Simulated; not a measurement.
C₃H₁₁BS, SMILES `C[B-](C)(C)[SH2+]`. Total charge 0; spin multiplicity 1.

Z-matrix (Å, degrees):
```
C
B 1 1.596
H 1 1.095 2 114.1
H 1 1.095 2 114.1 3 125.1
H 1 1.098 2 107.6 3 -117.4
C 2 1.598 1 116.9 3 -170.0
C 2 1.598 1 116.9 3 44.8
S 2 2.271 1 102.8 3 -62.6
H 6 1.095 2 114.3 1 44.5
H 6 1.095 2 114.2 1 169.8
H 6 1.098 2 107.3 1 -72.8
H 7 1.095 2 114.3 1 -44.5
H 7 1.095 2 114.2 1 -169.8
H 7 1.098 2 107.3 1 72.8
H 8 1.344 2 99.6 1 -47.2
H 8 1.344 2 99.6 1 47.1
```

**Question.** List the harmonic frequencies (cm⁻¹, unscaled) at PBE0-D4/def2-TZVP. (Estimate.)

**Answer.** The calculation gave: 90, 119, 162, 182, 191, 212, 222, 296, 299, 329, 456, 482, 678, 755, 763, 803, 884, 884, 963, 1149, 1150, 1203, 1323, 1324, 1328, 1448, 1458, 1460, 1468, 1468, 1484, 2709, 2724, 3015, 3017, 3021, 3077, 3080, 3084, 3094, 3098, 3100.

**Question.** Is this a minimum?

**Answer.** Yes, all 42 modes are real.

**Question.** Give the ideal-gas thermochemistry at 298.15 K and 1 bar (rigid rotor, harmonic oscillator; point group Cs, symmetry number 1).

**Answer.** Zero-point energy 347.2 kJ/mol; H(298) − E = 374.7 kJ/mol; entropy 383.4 J/(mol·K), of which translation 165.0, rotation 113.2, vibration 105.2; G(298) − E = 260.4 kJ/mol. Modes under 100 cm⁻¹ are hindered rotations or soft bends, so the harmonic entropy is rough.

**Question.** And at 400, 500, 600, 800 and 1000 K?

**Answer.** 
```tsv
T (K)	H − E (kJ/mol)	S (J/mol/K)	G − E (kJ/mol)
400	391.0	430.2	218.9
500	409.7	471.8	173.8
600	430.7	510.0	124.7
800	478.3	578.2	15.7
1000	531.8	637.9	-106.0
```

**Question.** Rotational constants (cm⁻¹)?

**Answer.** 0.1273, 0.08121, 0.08107.

Wall times of runs on this molecule (16 atoms): PBE0-D4/def2-TZVP relaxation, 33 s; PBE0-D4/def2-TZVP vibrational analysis, 5.7 min. They ran on 4 threads of Arm Neoverse V2. The hosts were shared, so the times are rough. The program was a development build.
